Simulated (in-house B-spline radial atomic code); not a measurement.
Radial electron density of Ac⁴⁺, [Xe] 4f14 5d10 6s2 6p5. Method: scalar-relativistic (X2C) BHandHLYP, spin-polarised, spherical fractional occupations, Fermi nucleus of rms radius 5.66974 fm. Calculated with an all-electron radial atomic-structure program (B-spline basis).

Caution: exact exchange at fractional occupations of open shells leaves self-interaction of up to several eV.

One-electron X2C: radii and densities carry no picture-change correction, so inner-shell <1/r> comes out high (for 1s by about 2 % at Z = 33, 5 % at 54, 10 % at 75, 30 % at 118) and <r> low.

Columns: r (bohr), 4πr²n(r) (electrons per bohr), bar.

```
0.000225    5.209 #
 0.00028    6.898 ##
0.000348    9.059 ##
0.000433    11.85 ###
0.000539    15.41 ####
0.000671    19.94 #####
0.000835    25.63 #######
 0.00104    32.73 ########
 0.00129    41.26 ##########
 0.00161    51.78 #############
 0.00201    64.12 ################
  0.0025    77.81 ####################
 0.00311    92.52 ########################
 0.00387    107.3 ###########################
 0.00481    120.5 ###############################
 0.00599    130.4 #################################
 0.00746    135.1 ##################################
 0.00928    133.2 ##################################
  0.0115    125.9 ################################
  0.0144    116.2 ##############################
  0.0179    111.3 ############################
  0.0223    117.6 ##############################
  0.0277    136.7 ###################################
  0.0345    160.7 #########################################
  0.0429    173.2 ############################################
  0.0534    163.7 ##########################################
  0.0665    142.4 ####################################
  0.0828    136.3 ###################################
   0.103    154.2 #######################################
   0.128    164.6 ##########################################
    0.16    137.3 ###################################
   0.199    102.4 ##########################
   0.247      103 ##########################
   0.308    116.8 ##############################
   0.383    96.98 #########################
   0.477    58.48 ###############
   0.594    38.89 ##########
   0.739    33.73 #########
    0.92    24.98 ######
    1.14    15.02 ####
    1.42     9.37 ##
    1.77    6.284 ##
    2.21    3.286 #
    2.75    1.111 
    3.42   0.2183 
    4.26  0.02136 
     5.3 0.0008934 
    6.59 1.366e-05
```

On this grid the curve has 4 maxima, near 0.00746, 0.0429, 0.128, 0.308 bohr.

The 6p down radial function P(r) = rR(r), positive near the nucleus:

```csv
r (bohr),P
0.000433,0.0008938
0.000671,0.001608
0.00104,0.002941
0.00161,0.005454
0.0025,0.01026
0.00387,0.01925
0.00599,0.03556
0.00928,0.06331
0.0144,0.1045
0.0223,0.1486
0.0345,0.1565
0.0534,0.06145
0.0828,-0.1371
0.128,-0.2023
0.199,0.1102
0.308,0.2895
0.477,-0.2211
0.739,-0.4025
1.14,0.4019
1.77,0.8711
2.75,0.4451
4.26,0.06758
6.59,0.001844
```

Time and hardware: the run behind this took 0.54 s of wall time on one thread (processor not recorded).
